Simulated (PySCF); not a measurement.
A set of runs on `[BH3-][N+](C)(C)CCC`; the geometry of each is named by its level. Settings lines and outputs come from a driver script.

Compound: C₅H₁₆BN.
SMILES with atom numbers: `[BH3-:1][N+:2]([CH3:3])([CH3:4])[CH2:5][CH2:6][CH3:7]` (hydrogens: H8, H9, H10 on B1; H11, H12, H13 on C3; H14, H15, H16 on C4; H17, H18 on C5; H19, H20 on C6; H21, H22, H23 on C7)

Step 1: PBE0-D3(BJ)/def2-SVP geometry optimisation, gas phase (PySCF 2.14.0) (from the GFN2-xTB geometry)
```json
{"job": {"xc": "PBE0", "basis": "def2-SVP", "d3": "d3bj", "grid": 1, "kind": "geom"}, "charge": 0, "multiplicity": 1}
```
```
step   0  E = -279.21924529  max force = 0.013987
step   1  E = -279.22226951  max force = 0.002567
step   2  E = -279.22230927  max force = 0.001023
step   3  E = -279.22231626  max force = 0.000340
optimisation converged
```

Final energy -279.22232 Eh after 3 steps; dipole 5.36 D. Energies in Eh; «max force» is the largest Cartesian gradient component in Eh/bohr.

Step 2: TDDFT B3LYP/def2-SVPD, vertical, gas phase, core orbitals frozen in the response (PySCF 2.14.0, density-fitted response routines) (on the PBE0-D3(BJ)/def2-SVP geometry)
```json
{"job": {"kind": "uv", "xc": "B3LYP", "basis": "def2-SVPD", "ip": true}, "charge": 0, "multiplicity": 1}
```
```
...
Static polarisability (au): isotropic 89.708, principal 83.601 85.553 99.970
Singlet excitations
state   eV       nm        f      main configurations
  1   6.7711    183.1   0.01320   H->L 0.95
  2   6.7771    182.9   0.02067   H-1->L 0.96
  3   7.4621    166.2   0.00618   H->L+1 0.90
  4   7.4710    166.0   0.00592   H-1->L+1 0.96
  5   7.5662    163.9   0.01003   H-1->L+3 0.87
  6   7.5928    163.3   0.02362   H->L+3 0.84
  7   7.6318    162.5   0.00277   H->L+2 0.92
  8   7.6855    161.3   0.01442   H-1->L+2 0.92
  9   7.9554    155.8   0.02001   H-2->L 0.97
 10   8.0140    154.7   0.02428   H->L+4 0.88
Triplet excitations (Tamm-Dancoff, eV): 6.7037 6.7187 7.3873 7.4055
Vertical ionisation energy (delta-SCF) = 9.9097 eV
```

HOMO -7.40 eV, LUMO 0.05 eV; lowest singlet 6.77 eV; lowest triplet 6.70 eV (Tamm–Dancoff); mean polarisability 89.7 au.

Step 3: delta-SCF UKS SCAN, pcX-2 on the ionised atom, pcseg-1 elsewhere, spin-free X2C (PySCF 2.14.0) (on the PBE0-D3(BJ)/def2-SVP geometry)
```json
{"job": {"kind": "xps"}, "charge": 0, "multiplicity": 1}
```
```
...
ground state, core basis on atom 0 (B), 209 functions
  E(ground) = -279.68599347 Eh
hole in B 1s of atom 0
  E(ion) = -272.58213309 Eh   <S^2> = 0.7742   hole on atom = 1.000   binding energy = 193.306 eV
ground state, core basis on atom 1 (N), 209 functions
  E(ground) = -279.70263887 Eh
hole in N 1s of atom 1
  E(ion) = -264.75998463 Eh   <S^2> = 0.7690   hole on atom = 1.000   binding energy = 406.610 eV
ground state, core basis on atom 2 (C), 209 functions
  E(ground) = -279.69156696 Eh
hole in C 1s of atom 2
  E(ion) = -268.96555709 Eh   <S^2> = 0.7713   hole on atom = 1.000   binding energy = 291.870 eV
ground state, core basis on atom 4 (C), 209 functions
  E(ground) = -279.69232825 Eh
hole in C 1s of atom 4
  E(ion) = -268.97292948 Eh   <S^2> = 0.7721   hole on atom = 1.000   binding energy = 291.690 eV
ground state, core basis on atom 5 (C), 209 functions
  E(ground) = -279.69205405 Eh
hole in C 1s of atom 5
  E(ion) = -268.99419801 Eh   <S^2> = 0.7689   hole on atom = 1.000   binding energy = 291.103 eV
ground state, core basis on atom 6 (C), 209 functions
  E(ground) = -279.69136513 Eh
hole in C 1s of atom 6
  E(ion) = -268.99578229 Eh   <S^2> = 0.7679   hole on atom = 1.000   binding energy = 291.042 eV
```

B1s of B1 193.31 eV; N1s of N2 406.61 eV; C1s of C3 291.87 eV; C1s of C5 291.69 eV; C1s of C6 291.10 eV; C1s of C7 291.04 eV; one atom stands for each set of equivalent ones. SCF cycles are left out; they run on a coarse grid, and E(ground) and E(ion) are re-evaluated on a finer one. The log counts atoms from 0, this text from 1.

Problem. Which step took the most CPU time, and about what did each take on one thread, Arm Neoverse V2, shared host?

Solution. Step 2, about 60 % of the total. CPU time by step: 1: 58 s, 2: 5.1 min, 3: 2.4 min.

Geometry of the electronic-property runs (PBE0-D3(BJ)/def2-SVP):
```
atom  x, y, z in Å
B1    -1.836    0.885   -1.317
N2    -0.947    0.291   -0.071
C3    -1.438   -1.061    0.245
C4    -1.134    1.173    1.093
C5     0.473    0.261   -0.506
C6     1.497   -0.235    0.502
C7     2.897   -0.211   -0.093
H8    -1.649    0.120   -2.257
H9    -2.999    0.884   -0.927
H10   -1.407    2.013   -1.528
H11   -2.514   -0.999    0.448
H12   -0.920   -1.483    1.119
H13   -1.288   -1.705   -0.630
H14   -0.730    2.165    0.854
H15   -0.636    0.770    1.988
H16   -2.209    1.274    1.281
H17    0.498   -0.356   -1.416
H18    0.712    1.287   -0.825
H19    1.477    0.389    1.411
H20    1.256   -1.262    0.823
H21    3.645   -0.567    0.631
H22    2.964   -0.853   -0.985
H23    3.186    0.807   -0.397
```

One conformer stands for the species.
